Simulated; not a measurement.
A set of 12 reactions (redistribution), with CCSD(T)/CBS values in kJ/mol:

```csv
reaction,ΔE
`CCB(F)Cl` + `[OH][Sn]([F])([Cl])[Br]` → `CCB(F)F` + `[OH][Sn]([Cl])([Cl])[Br]`,-97.8
`[OH][GeH]([OH])[Cl]` + `CNBO` → `C[NH][GeH]([OH])[Cl]` + `OBO`,5.8
`O[Si](O)(F)[SiH2]F` + `C[O][AlH][CH2]F` → `CO[SiH2][Si](O)(O)F` + `F[CH2][AlH][F]`,-11.4
`C[SiH2][SnH2][CH3]` + `O=C[Te][SiH3]` → `[CH3][SnH2][CH]=O` + `C[SiH2][Te][SiH3]`,-21.6
`C[SiH2]O[SiH3]` + `O[CH2][In]([F])[SiH3]` → `C[SiH](O)O[SiH3]` + `[CH3][In]([F])[SiH3]`,-240.5
`[CH3][Al]([NH2])[SH]` + `[NH2][AlH][SiH2]O` → `[CH3][Al]([NH2])[OH]` + `[NH2][AlH][SiH2]S`,-6.7
`[CH2]1O[SiH2][AlH]1` + `F[CH](F)[AlH][SiH3]` → `F[SiH]1O[CH2][AlH]1` + `F[CH2][AlH][SiH3]`,-210.9
`[CH3][GeH2][TeH]` + `O[AsH]O` → `[CH3][GeH]([OH])[TeH]` + `O[AsH2]`,-24.0
`[NH2][GaH][CH2]F` + `O[SiH2][GeH3]` → `[NH2][GaH][SiH2]O` + `F[CH2][GeH3]`,4.3
`CC(=O)OB(F)F` + `C=C[Si](F)(Cl)Cl` → `C=CB(F)F` + `CC(=O)O[Si](F)(Cl)Cl`,-11.3
`[SH][SnH2][SH]` + `CS[SiH2]S` → `[SH][SnH]([SH])[SH]` + `CS[SiH3]`,-3.3
`N[SiH](Cl)N[SiH3]` + `N[SiH2][SiH3]` → `[SiH3]N[SiH2]Cl` + `N[SiH](N)[SiH3]`,11.4
```

Calculated with an electronic-structure code (gas phase, PBE0-D4/def2-TZVP geometries, no zero-point term in ΔE). CCSD(T)/CBS is the MP2 limit (def2-TZVPP, def2-QZVPP) plus CCSD(T) − MP2 in def2-TZVPP, frozen cores. This one scheme is used for every species. DFT in def2-TZVPP. B3LYP here is the variant with VWN-RPA as its local correlation; programs differ in this. def2 core potentials past Kr. For As, Br, Ga, Ge, In, Sn, Te outer-core shells are correlated without core-valence functions, which leaves a few kJ/mol of doubt a bond. Scalar relativity is left out up to krypton. One conformer a species, not always the lowest. Close contacts that the SMILES don't draw, and that count in the energies: Al···F 1.99 Å in `F[CH](F)[AlH][SiH3]`.

Task: Give the mean, mean absolute and largest difference (level minus CCSD(T)/CBS, kJ/mol) for: r2SCAN-D4, PBE0-D4, ωB97X-V, ωB97M-V, B2PLYP, PBE0, B3LYP, MP2/def2-TZVPP, SCS-MP2/def2-TZVPP, CCSD(T)/def2-TZVPP, HF/def2-QZVPP, MP2/def2-QZVPP, HF/CBS(def2), CCSD/CBS(def2). (Estimate.)

Result: The calculation gave: 
| level | mean | mean absolute | largest |
| --- | --- | --- | --- |
| r2SCAN-D4 | 4.5 | 4.6 | 15.0 |
| PBE0-D4 | 3.6 | 4.1 | 12.1 |
| ωB97X-V | 2.9 | 3.6 | 10.9 |
| ωB97M-V | 1.9 | 2.6 | 8.4 |
| B2PLYP | 2.1 | 2.5 | 6.8 |
| PBE0 | 4.5 | 4.8 | 14.0 |
| B3LYP | 4.1 | 4.9 | 14.5 |
| MP2/def2-TZVPP | -1.3 | 1.9 | -7.8 |
| SCS-MP2/def2-TZVPP | -0.4 | 1.2 | -3.6 |
| CCSD(T)/def2-TZVPP | 0.8 | 1.7 | 5.5 |
| HF/def2-QZVPP | -2.5 | 5.7 | -17.1 |
| MP2/def2-QZVPP | -1.8 | 2.0 | -9.4 |
| HF/CBS(def2) | -2.5 | 5.6 | -17.1 |
| CCSD/CBS(def2) | -1.0 | 1.5 | -5.3 |

The largest T1 diagnostic in the set is 0.016, for `O=C[Te][SiH3]` (customary mark 0.02).

CCSD(T)/CBS is a level of theory with its own doubt, and the functionals carry their triple-zeta basis error, so these figures describe this set and don't rank the functionals.

Wall-clock times of runs on species here (5 to 14 atoms): PBE0-D4/def2-TZVPP single point (48 runs), 0.95 to 8.5 s each on 2 to 4 threads, plus one NVIDIA H100 GPU for 4 of the runs; wB97X-V/def2-TZVPP single point (48 runs), 2.3 to 15 s each on 2 to 4 threads, plus one NVIDIA H100 GPU for 4 of the runs; wB97M-V/def2-TZVPP single point (48 runs), 2.9 to 23 s each on 2 to 4 threads, plus one NVIDIA H100 GPU for 4 of the runs; MP2/def2-QZVPP single point (43 runs), 3.3 to 40 s each on 2 to 4 threads, plus one NVIDIA H100 GPU for 5 of the runs; PBE0-D4/def2-TZVP relaxation (48 runs), 6.5 s to 3.7 min each on 2 to 4 threads, plus one NVIDIA H100 GPU for 5 of the runs; PBE0-D4/def2-TZVP vibrational analysis (32 runs), 28 s to 6.1 min each on 2 to 4 threads, plus one NVIDIA H100 GPU for one of the runs. They ran on various AMD EPYC, Arm Neoverse and Intel Xeon processors (where recorded). Some hosts and some GPUs were shared, so the times are rough. The program was a development build.
